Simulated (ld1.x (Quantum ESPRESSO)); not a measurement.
**What one change does to a pseudopotential (At (Z = 85), TM)**

| Item | Value |
| --- | --- |
| Element | At (Z = 85) |
| Generator | ld1.x (Quantum ESPRESSO) 7.5 |
| Type | norm-conserving Troullier–Martins (Kleinman–Bylander form) |
| Functional | PBE |
| Relativity | scalar-relativistic |
| Frozen core | [Xe] 4f14 5d10 |
| Valence charge | 7 |
| Reference configuration | 6s1.75 6p5.25 |
| Partial waves | 6s (bound): rc 1.85 bohr; 6p (bound): rc 2.05 bohr; 6d channel at -0.1 Ry: rc 1.85 bohr |
| Local potential | the d channel |
| Core correction | none |

All-electron outer shells of the reference configuration (PBE, scalar-relativistic, ld1.x):

```tsv
shell	level (eV)	outermost node (bohr)	outermost maximum (bohr)
5p	-117.25	0.46	0.82
5d	-40.02	0.49	0.97
6s	-19.61	0.93	1.70
6p	-6.83	1.07	2.16
```

Change: core correction a·sin(br)/r model core inside 1.76 bohr.

Cutoffs: the cutoffs (Ry, on a coarse ladder) from which the occupation-weighted sum of valence levels, in a spherical-Bessel basis at the reference potential, stays within 10 and 1 mRy of its value at 400 Ry; they do not see the model core or the augmentation charge, which bear on the density cutoff. Errors are all-electron minus pseudo energies relative to the spin-unpolarised reference configuration.

Task: What does the change do?

Result: The potential gets neither clearly harder nor softer (35 Ry and 50 Ry → 35 Ry and 50 Ry); both files keep a bound ghost (p, s); of the 7 tests that both files solve, the error grows in 5 and shrinks in 0 by more than 15 % and 0.3 meV (median size 9.0 → 36.0 meV). A model core, the more so a compact one, raises the density cutoff, which this test does not measure.

| quantity | base | changed |
| --- | --- | --- |
| cutoff, loose | 35 Ry | 35 Ry |
| cutoff, tight | 50 Ry | 50 Ry |
| bound ghosts | s, p | s, p |
| error for 6s2 6p5, meV [ΔE -3.19 eV] | +0.9 | -0.8 |
| error for 6s2 6p4, meV [ΔE 7.30 eV] | -7.2 | -8.0 |
| error for 6s2 6p3, meV [ΔE 26.00 eV] | -34 | -42 |
| error for 6s2 6p4.5, meV [ΔE 1.08 eV] | -1.5 | -2.5 |
| error for 6s1 6p5, meV [ΔE 20.84 eV] | -9.0 | -36 |
| error for 6s2 6p1, meV [ΔE 90.74 eV] | -141 | -330 |
| error for 6s2 6p2, meV [ΔE 53.63 eV] | -86 | -135 |
| s: phases at 2.26 bohr within 0.05 rad from the reference energy up to (Ry; the scan ends near 5) | 1.4 | 1.4 |
| p: phases at 2.26 bohr within 0.05 rad from the reference energy up to (Ry; the scan ends near 5) | to the end of the scan | to the end of the scan |
| d: phases at 2.26 bohr within 0.05 rad from the reference energy up to (Ry; the scan ends near 5) | -0.1 | -0.1 |

 A true bound ghost makes a file unfit for plane-wave use even where its test errors are small: the radial tests pick states by their node count and pass the ghost by.

Run times: of two timed runs behind this, the shorter needed 3.8 s of wall time and the longer 7.6 s, on one thread (processor not recorded).
